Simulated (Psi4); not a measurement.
AlCl2 (SMILES [Cl][Al][Cl]), doublet, geometry from GFN2-xTB (such geometries of metal compounds can be far from the true shape).

Psi4 was given this input:
```
memory 2 GB

molecule {
0 2
  Al    0.00160221    0.63542259    0.02351302
  Cl    1.85128917   -0.24859337    0.01717242
  Cl   -1.85251440   -0.23731802   -0.03515296
}

set basis 3-21g
set reference uks

energy('cam-b3lyp')
print_variables()
```

Problem. Give the number of basis functions at the level CAM-B3LYP/3-21G run with Psi4.

Solution. 39

Problem. Work out the nuclear repulsion energy at this geometry.

Solution. 155.3771 Eh

Neither value depends on the functional or on the state on which the SCF converged: the first follows from the atoms and the basis set, the second from the nuclear charges and positions.
